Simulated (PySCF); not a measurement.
# Finite-field polarisability of Cd⁺ (cadmium, charge +1)

[Kr] 4d10 5s1, 2S determinant. All numbers are calculated (PySCF 2.14, scalar relativity through the core potential, in def2-TZVPPD with the def2 core potential (28 electrons) (6s4p3d2f1g, 56 functions)). Frozen: 4s2 4p6. Energy changes in a uniform field (μhartree):

| axis | F (au) | HF | MP2 | CCSD | CCSD(T) |
| --- | --- | --- | --- | --- | --- |
| x | 0.0025 | -97.157 | -67.073 | -78.110 | -76.518 |
| x | 0.005 | -388.365 | -268.458 | -312.357 | -306.012 |

Q: Derive α along x at CCSD(T) from the two fields.

A: With ΔE = −αF²/2 − γF⁴/24, α = −(16 ΔE(F) − ΔE(2F))/(6F²) = 24.49 bohr³.

Q: And the mean polarisability at each level?

A: HF 31.10, MP2 21.46, CCSD 25.00, CCSD(T) 24.49 bohr³.
